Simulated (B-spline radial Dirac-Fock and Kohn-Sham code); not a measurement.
X-ray scattering factor of Cf³⁺

System: californium as Cf³⁺, configuration [Rn] 5f8 7s1 (an excited configuration).

Calculated with a B-spline atomic structure program, using Dirac-Fock orbitals of the configuration average with a finite nucleus. f₀ is the Fourier transform of the spherical electron density, S the Waller-Hartree incoherent function, and s = sin θ/λ. The electron scattering factor follows from the Mott-Bethe formula f_e = 0.023934 Å⁻¹·(Z − f₀)/s².

```tsv
s (Å⁻¹)	f₀	S	f_e (Å)
0	95.000	0.000	–
0.05	93.998	1.144	38.315
0.1	91.260	3.848	16.132
0.15	87.388	6.993	11.288
0.2	82.967	10.067	8.995
0.25	78.398	12.946	7.507
0.3	73.928	15.651	6.402
0.35	69.707	18.240	5.528
0.4	65.815	20.714	4.815
0.45	62.275	23.042	4.222
0.5	59.073	25.216	3.727
0.6	53.530	29.207	2.957
0.7	48.876	32.893	2.399
0.8	44.886	36.329	1.986
0.9	41.418	39.519	1.672
1	38.374	42.485	1.427
1.1	35.672	45.233	1.233
1.2	33.239	47.748	1.076
1.4	28.975	52.047	0.843
1.6	25.321	55.521	0.679
1.8	22.216	58.475	0.560
2	19.663	61.128	0.469
2.5	15.449	66.971	0.316
3	13.161	71.838	0.226
3.5	11.481	75.647	0.169
4	9.908	78.527	0.132
5	7.254	82.545	0.087
6	5.672	85.311	0.061
```

f₀ starts at the number of electrons, 95, and has fallen to half at s ≈ 0.73 Å⁻¹. The sum of ⟨r²⟩ over the electrons is 55.76 bohr². For an ion f_e diverges as s goes to zero, because of the net charge.
